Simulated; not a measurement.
Results of a calculation; reference values are marked as such.
Q: These are the eigenvalues of the occupied orbitals of an atom or ion with whole-number occupations (Ry). Level of theory: scalar-relativistic Kohn-Sham, r2SCAN, spin-unpolarised, spherical densities, finite nucleus; meta-GGA in the generalised Kohn-Sham scheme; Fermi nuclear charge, rms radius of each element as measured or else 0.836 A^(1/3) + 0.57 fm (a radial shooting solver on a logarithmic mesh with Libxc functionals).

orbital  eigenvalue
1s        -12539.62
2s        -2533.862
2p        -1973.147
3s        -703.1188
3p        -551.9949
3d        -450.8623
4s        -226.0875
4p        -176.7951
4d        -137.9970
4f        -100.8750
5s        -85.36921
5p        -68.50629
5d        -53.78495
6s        -40.68086
6p        -34.28499

Which element is it, and in what charge state? The configuration may be excited.

A: Z = 107, bohrium, charge +22: Bh22+ in [Hg] 6p5. The list shows which subshells hold electrons but not how many an open one holds; the 1s level, -6269.8 hartree, gives Z - s = 112.0 by -(Z - s)^2/2, which with screening and relativity narrows Z to a few neighbours, and the depths of the outer levels then fix element, charge and occupations together.

The calculation behind this took 0.15 s (wall time) on one thread (processor not recorded).
